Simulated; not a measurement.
Basis sets compared for GaMe2I (C2H6GaI). Charge 0, multiplicity 1. Geometry r2SCAN-D4/def2-SVP. The program on 4 threads of Arm Neoverse V1 on a shared host; times are rough, and most runs start from earlier orbitals.

```xyz
10

Ga    0.0550    0.0854   -0.5221
C    -0.8984    1.4790    0.4665
H    -0.2144    1.9554    1.1885
H    -1.7280    1.0368    1.0423
H    -1.2975    2.2511   -0.2058
C     0.8368   -1.5775    0.1502
H     0.0325   -2.2486    0.4949
H     1.4880   -1.3728    1.0156
H     1.4182   -2.0940   -0.6261
I     0.3079    0.4850   -3.0040
```

In the def2 sets I takes a core potential; there is no spin–orbit coupling.

Binding counts from free atoms (Ga doublet, C triplet, H doublet, I doublet) in the same basis, without a counterpoise term.

```tsv
level	functions	energy (Eh)	HOMO (eV)	LUMO (eV)	binding per atom (eV)	wall time
PBE-D4/def2-SVP	116	-2301.7188	-5.86	-1.82	3.54	1.1 s
PBE0-D4/def2-SVP	116	-2301.8068	-7.03	-1.09	3.52	2 s
```

(1) Estimate the rows for PBE-D4/def2-TZVP, PBE0-D4/def2-TZVP.

Results:

(1) 
| level | functions | energy (Eh) | HOMO (eV) | LUMO (eV) | binding per atom (eV) | wall time |
| --- | --- | --- | --- | --- | --- | --- |
| PBE-D4/def2-TZVP | 196 | -2302.0669 | -6.00 | -1.91 | 3.53 | 2.1 s |
| PBE0-D4/def2-TZVP | 196 | -2302.1497 | -7.12 | -1.13 | 3.50 | 3.5 s |
